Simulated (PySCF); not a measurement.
In(H)2(F)(HOMe) (CH6FInO), SMILES CO.[InH2][F] (of its parts, which are bonded in the computed structure), neutral, multiplicity 1.

Geometry optimised at r2SCAN-D4/def2-SVP. The def2 effective core potentials stand for the cores of In; spin–orbit coupling is left out.

Two levels are set side by side: PBE/def2-TZVP (PySCF) and ωB97X/def2-TZVP (PySCF). Same geometry, gas phase. Differences are taken from unrounded values.

```
quantity                      ωB97X
---------------------------  ------
orbital gap (eV)              11.80
highest occupied level (eV)  -10.82
lowest empty level (eV)        0.98
dipole moment (D)              2.91
mean polarisability (bohr³)    53.8
```

Task: What does PBE give, and how far is it from ωB97X? (An estimate is asked for; the answer gives what the named calculation found.)

Result: 
| quantity | PBE | PBE minus ωB97X |
|---|---|---|
| orbital gap (eV) | 5.62 | -6.17 |
| highest occupied level (eV) | -7.06 | 3.75 |
| lowest empty level (eV) | -1.44 | -2.42 |
| dipole moment (D) | 2.73 | -0.18 |
| mean polarisability (bohr³) | 57.3 | 3.5 |

Without exact exchange PBE keeps part of each electron's self-repulsion, which lifts occupied levels and narrows the gap. PBE's more diffuse valence density responds more strongly to a field. Differences between two approximate levels are no errors against the true value.

Rough cost on one machine, each run with all the roots and properties that it gave: ωB97X against PBE within a factor of 2.
